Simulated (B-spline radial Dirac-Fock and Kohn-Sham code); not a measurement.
## Core and valence levels of Sg⁸⁰⁺

System: the Sg⁸⁰⁺ ion, configuration 1s2 2s2 2p6 3s2 3p6 3d8 (predicted ground configuration); nuclear rms radius 5.9666 fm (A = 269).

Level of theory: ΔSCF Dirac-Fock with Breit, self-energy and vacuum polarisation, finite nucleus, configuration average; a radial B-spline solver. Electron correlation is not included. Energies are counted from the vacuum level.

All terms are in eV, carry their sign (relaxation lowers the binding energy) and add up to the binding energy; ⟨r⟩ is the mean radius of the orbital in the initial state.

```
  subshell  −ε (Koopmans)  relaxation    Gaunt  retardation  self-energy  vacuum polarisation  binding energy  ⟨r⟩ (bohr)
    K (1s)       172471.8      -63.00  -877.24        83.82      -628.28               198.02               ?       0.011
   L1 (2s)        39283.0      -20.30  -118.14         9.74      -115.90                36.29         39074.7       0.045
L2 (2p1/2)        38308.5      -26.09  -194.10        14.69       -20.97                 7.46         38089.5       0.035
L3 (2p3/2)        30266.7      -18.32  -111.17        28.61       -11.37                -0.81         30153.7       0.047
   M1 (3s)        14558.4       -3.15   -28.94         2.85       -28.82                 9.22         14509.6       0.115
M2 (3p1/2)        14130.8       -4.07   -45.24         3.12        -6.37                 2.20         14080.5       0.106
M3 (3p3/2)        12076.5       -2.57   -26.04         7.12        -3.84                -0.21         12051.0       0.126
 M4,5 (3d)        11257.6       -3.53   -16.97         2.56         0.39                -0.23         11239.8       0.113
```

Q: Which binding energy belongs in the row of K (1s)?

A: 171185.1 eV, the sum of the terms in that row (to rounding).

For the deepest level, K (1s), the Breit terms make up -0.463 % of the binding energy, QED -0.251 % and orbital relaxation -0.037 %.

Going to the tabulated ground configuration of the next ion removes an electron from M4,5 (3d), computed at 11239.8 eV. NIST lists 11080 ± 150 eV as the ionisation energy of this species (theoretical), -159.80 eV from the computed value. Where a p, d or f shell is open in either ion the computed value averages over both j values and all terms, while the table refers to the lowest levels; that difference holds spin-orbit splitting (largest in heavy or highly charged ions), term energies where several electrons share open shells, and correlation, and it can reach 10 % or more.
